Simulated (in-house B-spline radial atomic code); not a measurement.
Successive ionisation energies of bohrium; each step leads to the configuration of the next row (after the last: [Ar] 3d3/2(4) 3d5/2(2)). Dirac energy differences include first-order Breit, QED and recoil terms. NIST's values go from ground level to ground level; the uncertainty of those that are theory runs from under 0.1 % in few-electron ions to several per cent in heavy many-electron ones. Computed with a radial B-spline atomic code at the basis-set limit: Dirac-Hartree-Fock, jj configuration that fills j = l - 1/2 first, finite nuclei.

A number in brackets counts the electrons of a j subshell.

| ion | configuration | ionisation energy (eV) | tabulated value (eV) | tabulated kind | computed minus tabulated (eV) | highest orbital | largest mean radius (bohr) |
| --- | --- | --- | --- | --- | --- | --- | --- |
| Bh65+ | [Kr] 4d3/2(4) 4d5/2(2) | 4572.8 | 4580 | tabulated theory | -7 | 4d5/2 | 0.25939 |
| Bh66+ | [Kr] 4d3/2(4) 4d5/2(1) | ? | ? | tabulated theory | ? | ? | ? |
| Bh67+ | [Kr] 4d3/2(4) | ? | ? | tabulated theory | ? | ? | ? |
| Bh68+ | [Kr] 4d3/2(3) | 4980.4 | 4980 | tabulated theory | 0 | 4d3/2 | 0.25666 |
| Bh69+ | [Kr] 4d3/2(2) | 5075.5 | 5080 | tabulated theory | -5 | 4d3/2 | 0.2557 |
| Bh70+ | [Kr] 4d3/2(1) | 5171.3 | 5170 | tabulated theory | 1 | 4d3/2 | 0.25475 |
| Bh71+ | [Ar] 3d10 4s2 4p6 | 5549.6 | 5550 | tabulated theory | 0 | 4p3/2 | 0.2538 |
| Bh72+ | [Ar] 3d10 4s2 4p1/2(2) 4p3/2(3) | 5641.3 | 5640 | tabulated theory | 1 | 4p3/2 | 0.25281 |
| Bh73+ | [Ar] 3d10 4s2 4p1/2(2) 4p3/2(2) | 5733.4 | 5740 | tabulated theory | -7 | 4p3/2 | 0.25194 |
| Bh74+ | [Ar] 3d10 4s2 4p1/2(2) 4p3/2(1) | 5826.1 | 5830 | tabulated theory | -4 | 4p3/2 | 0.25108 |
| Bh75+ | [Ar] 3d10 4s2 4p1/2(2) | 6648.3 | 6650 | tabulated theory | -2 | 4p1/2 | 0.22699 |
| Bh76+ | [Ar] 3d10 4s2 4p1/2(1) | 6757.8 | 6760 | tabulated theory | -2 | 4p1/2 | 0.22636 |
| Bh77+ | [Ar] 3d10 4s2 | 7037.2 | 7040 | tabulated theory | -3 | 4s1/2 | 0.22573 |
| Bh78+ | [Ar] 3d10 4s1 | 7144.6 | 7140 | tabulated theory | 5 | 4s1/2 | 0.22496 |
| Bh79+ | [Ar] 3d10 | ? | ? | tabulated theory | ? | ? | ? |
| Bh80+ | [Ar] 3d3/2(4) 3d5/2(5) | 11139.1 | 11130 | tabulated theory | 9 | 3d5/2 | 0.12507 |
| Bh81+ | [Ar] 3d3/2(4) 3d5/2(4) | 11346.5 | 11340 | tabulated theory | 6 | 3d5/2 | 0.12461 |
| Bh82+ | [Ar] 3d3/2(4) 3d5/2(3) | 11555.4 | 11560 | tabulated theory | -5 | 3d5/2 | 0.12414 |

(1) Fill in the row of Bh66+.

(2) Fill in the row of Bh67+.

(3) Fill in the row of Bh79+.

(4) Where is the largest jump?

Answers

(1) ionisation energy (eV): 4663.6; tabulated value (eV): 4660; computed minus tabulated (eV): 4; highest orbital: 4d5/2; largest mean radius (bohr): 0.2585.

(2) ionisation energy (eV): 4885.9; tabulated value (eV): 4890; computed minus tabulated (eV): -4; highest orbital: 4d3/2; largest mean radius (bohr): 0.25762.

(3) ionisation energy (eV): 10933.3; tabulated value (eV): 10930; computed minus tabulated (eV): 3; highest orbital: 3d5/2; largest mean radius (bohr): 0.12554.

(4) From Bh78+ to Bh79+, by a factor of 1.53 (7144.6 to 10933 eV); the highest orbital goes from 4s1/2 to 3d5/2.

Timing: 19 timed runs behind this took 0.3 to 0.58 s of wall time each (median 0.37 s), on one thread (processor not recorded).
